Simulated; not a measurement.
Reactions of FGa₂H₃, SMILES `[F][GaH][GaH2]`.

Calculated with an electronic-structure code (gas phase, PBE0-D4/def2-TZVP geometries, no zero-point term in ΔE). CCSD(T)/CBS adds triple-zeta CCSD(T) − MP2 to the extrapolated MP2 energy (def2 sets, frozen cores). This one scheme is used for every species, atoms too. Functionals use def2-TZVPP. No spin–orbit coupling; open shells (•) take unrestricted orbitals. Spin–orbit coupling would lower the free atoms: a little for F; clearly for Ga. def2 core potentials past Kr. Bonds to Ga, Se, Sn are less sure, by a few kJ/mol each and by 10 to 20 or more in all where they break to atoms, as the def2 sets lack core-valence functions. Scalar relativity is left out up to krypton. One conformer a species, not always the lowest.

```
                                                                     reaction  HF/CBS(def2) (kJ/mol)  MP2/CBS(def2) (kJ/mol)  LDA (SPW92) (kJ/mol)  CCSD(T)/CBS(def2) (kJ/mol)
              `[F][GaH][GaH2]` + `CN(C)C` → `C[N](C)[GaH2]` + `[CH3][GaH][F]`                    -56                     -88                   -69                         -79
                        `[F][GaH][GaH2]` + CH₃SH → `C[S][GaH2]` + `[F][GaH2]`                    -56                     -66                   -61                         -59
                                         `[F][GaH][GaH2]` → F• + 2 Ga• + 3 H•                   1050                    1470                  1643                        1456
                     `[F][GaH][GaH2]` + `C[SeH]` → `C[Se][GaH][F]` + `[GaH3]`                    -66                     -72                   -63                         -65
                                   `[F][GaH][GaH2]` → `[F][GaH]`• + `[GaH2]`•                    186                     297                   300                         295
`[F][GaH][GaH2]` + `[CH3][SnH2][C]#N` → `N#[C][GaH][F]` + `[CH3][SnH2][GaH2]`                    -13                     -18                   -13                         -13
                             `[F][GaH][GaH2]` + H₂O → `[OH][GaH][GaH2]` + H–F                     45                      25                    27                          28
                     `[F][GaH][GaH2]` + `N#CO` → `N#C[O][GaH2]` + `[F][GaH2]`                    -81                     -69                   -53                         -61
                   `[F][GaH][GaH2]` + `N=CO` → `O/C=[N]/[GaH2]` + `[F][GaH2]`                      1                      -4                     2                           4
 `[F][GaH][GaH2]` + `[SiH3]N[SiH3]` → `[SiH3][N]([SiH3])[GaH2]` + `[F][GaH2]`                    -15                     -34                   -20                         -26
```

Largest T1 diagnostic: 0.017, for `[F][GaH]`•.

Wall times of runs on species here (2 to 13 atoms): PBE0-D4/def2-TZVPP single point (24 runs), 0.15 to 6 s each on 2 to 4 threads; PBE0-D4/def2-TZVP relaxation (24 runs), 0.76 s to 3.3 min each on 2 to 4 threads; CCSD(T)/def2-TZVPP single point (24 runs), 0.25 s to 9.9 min each on 2 to 4 threads, plus one NVIDIA H100 GPU for 2 of the runs; PBE0-D4/def2-TZVP vibrational analysis (22 runs), 0.8 s to 4.2 min each on 2 to 4 threads. They ran on various AMD EPYC, Arm Neoverse and Intel Xeon processors (where recorded). Some hosts and some GPUs were shared, and the program was a development build.
